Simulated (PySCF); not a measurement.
# Effect of structural changes

Method used: GIAO HF/pcSseg-1 magnetisability, rotational g tensor and spin-rotation constants, non-relativistic, gas phase (PySCF 2.14.0). Geometry: GFN2-xTB.

Each molecule in one low-energy conformer.

How does the isotropic susceptibility change along this series?
- [BH3-][N+](C)(C)CC#C (H on C replaced by ethynyl)
- [BH3-][N+](C)(C)CCN (H on C replaced by CH2NH2)
- [BH3-][N+](C)(C)CB(Cl)Cl (H on C replaced by BCl2)
- [BH3-][N+](C)(C)C/C=N/C (H on C replaced by CH=NMe)
- [BH3-][N+](C)(C)CC(F)F (H on C replaced by CHF2)


| molecule | χ, cgs (10⁻⁶ cm³/mol) | magnetisability anisotropy (10⁻³⁰ J/T²) |
| --- | --- | --- |
| [BH3-][N+](C)(C)CC#C | -79.3 | 110 |
| [BH3-][N+](C)(C)CCN | -81.8 | 138 |
| [BH3-][N+](C)(C)CB(Cl)Cl | -102.6 | 90 |
| [BH3-][N+](C)(C)C/C=N/C | -82.5 | 150 |
| [BH3-][N+](C)(C)CC(F)F | -80.5 | 49 |

The isotropic susceptibility is lowest for [BH3-][N+](C)(C)CB(Cl)Cl and highest for [BH3-][N+](C)(C)CC#C.

Timing: 5 timed runs behind this (inputs of 19 to 23 atoms) took 21 to 28 s of wall time each (median 24 s), on one thread of Arm Neoverse N1 or Arm Neoverse V1. The hosts were shared with other jobs, which can slow a run.
